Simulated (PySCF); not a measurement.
# The 9-electron isoelectronic series, spin-free X2C

All values are computed (PySCF 2.14, energy differences of UHF-based or UKS calculations, no spin-orbit coupling). Each ion has its own even-tempered basis scaled to its charge (18s13p5d5f4g for the first); frozen: nothing. Ionisation energies in eV, correlation energies of the ion in mhartree.

| ion | configuration | UHF | LDA | PBE | PBE0 | r2SCAN | MP2 (all electrons) | E_corr MP2 | NIST (with spin-orbit, Breit and QED) |
| --- | --- | --- | --- | --- | --- | --- | --- | --- | --- |
| Po(75+) | [He] 2s2 2p5 (2P) | 21823.7 | 21815.6 | 21822.1 | 21823.0 | 21829.3 | 21825.7 | -422.1 | 21050 ± 100 (t) |
| At(76+) | [He] 2s2 2p5 (2P) | 22418.2 | 22409.9 | 22416.6 | 22417.5 | 22423.9 | 22420.2 | -425.2 | 21600 ± 110 (t) |
| Rn(77+) | [He] 2s2 2p5 (2P) | 23022.1 | 23013.6 | 23020.4 | 23021.3 | 23027.8 | 23024.1 | -428.2 | 22160 ± 120 (t) |
| Fr(78+) | [He] 2s2 2p5 (2P) | 23635.4 | 23626.7 | 23633.6 | 23634.5 | 23641.2 | 23637.3 | -431.3 | 22730 ± 120 (t) |
| Ra(79+) | [He] 2s2 2p5 (2P) | 24258.1 | 24249.3 | 24256.4 | 24257.3 | 24264.1 | 24260.1 | -434.5 | 23300 ± 140 (t) |
| Ac(80+) | [He] 2s2 2p5 (2P) | 24890.5 | 24881.5 | 24888.7 | 24889.6 | 24896.5 | 24892.5 | -437.9 | 23890 ± 150 (t) |
| Th(81+) | [He] 2s2 2p5 (2P) | 25532.5 | 25523.3 | 25530.7 | 25531.6 | 25538.7 | 25534.5 | -441.3 | 24480 ± 160 (t) |
| Pa(82+) | [He] 2s2 2p5 (2P) | 26184.3 | 26174.9 | 26182.5 | 26183.4 | 26190.6 | 26186.3 | -444.9 | 25080 ± 170 (t) |
| Np(84+) | [He] 2s2 2p5 (2P) | 27517.5 | 27507.8 | 27515.7 | 27516.7 | 27524.0 | 27519.6 | -452.4 | 26300 ± 200 (t) |

(1) Interpolate the row of U(83+).

Each ion has its own basis, so a series isn't perfectly smooth.

NIST values marked (s) are semi-empirical, (t) theoretical. Open shells are high-spin determinants of the terms that Hund's rules give.

Spin-orbit coupling of the open shells is absent from the calculated values and included in NIST's; it grows fast with Z.

At high Z the X2C-1e correlation energies are inflated by the missing two-electron picture change in the 1s pairs.

Results:

(1) configuration [He] 2s2 2p5 (2P); UHF 26845.9; LDA 26836.4; PBE 26844.1; PBE0 26845.1; r2SCAN 26852.3; MP2 (all electrons) 26848.0; E_corr MP2 -448.6; NIST (with spin-orbit, Breit and QED) 25680 ± 190 (t).
